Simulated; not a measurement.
Dispersion coefficients C6 (hartree bohr^6) between ground-configuration atoms and ions, from the Casimir-Polder integral (3/pi) of alpha_A(iw) alpha_B(iw). Method: scalar-relativistic Kohn-Sham, LDA (Slater exchange, Perdew-Wang correlation), spin-polarised, spherical densities, finite nucleus; open shells are filled with parallel spins first (spin-orbit coupling, left out, can overturn this in heavy ions); Fermi nuclear charge, rms radius of each element as measured or else 0.836 A^(1/3) + 0.57 fm; computed with a radial shooting solver on a logarithmic mesh with Libxc functionals. Response by self-consistent Sternheimer equations with the Hartree and adiabatic LDA kernel, the relativistic mass of each level held fixed and spin-orbit coupling left out. For heavy and open-shell atoms this level of theory can miss by tens of per cent.

| C6 | Cf3+ | V | In | Db | O | He |
|---|---|---|---|---|---|---|
| Cf3+ | 54.53 |  |  |  |  |  |
| V | 150.4 | 865.5 |  |  |  |  |
| In | 151.1 | 792.9 | 733.2 |  |  |  |
| Db | 185.8 | 898.9 | 839.0 | 969.8 |  |  |
| O | 30.11 | 104.0 | 101.4 | 122.1 | 18.14 |  |
| He | 9.842 | 31.08 | 30.71 | 37.34 | 5.786 | 1.865 |

Static polarisabilities (bohr^3): Cf3+ ([Rn] 5f9) 7.644, V ([Ar] 3d3 4s2) 82.71, In ([Kr] 4d10 5s2 5p1) 73.22, Db ([Rn] 5f14 6d3 7s2) 75.78, O ([He] 2s2 2p4) 5.999, He ([He]) 1.658. The combination rule 2 Ca Cb / ((alpha_b/alpha_a) Ca + (alpha_a/alpha_b) Cb) gives 94.51 for In-O, against 101.4 from the integral.

Time and hardware: 6 timed runs behind this took 0.09 to 5 s of wall time each (median 1 s), on one thread (processor not recorded).
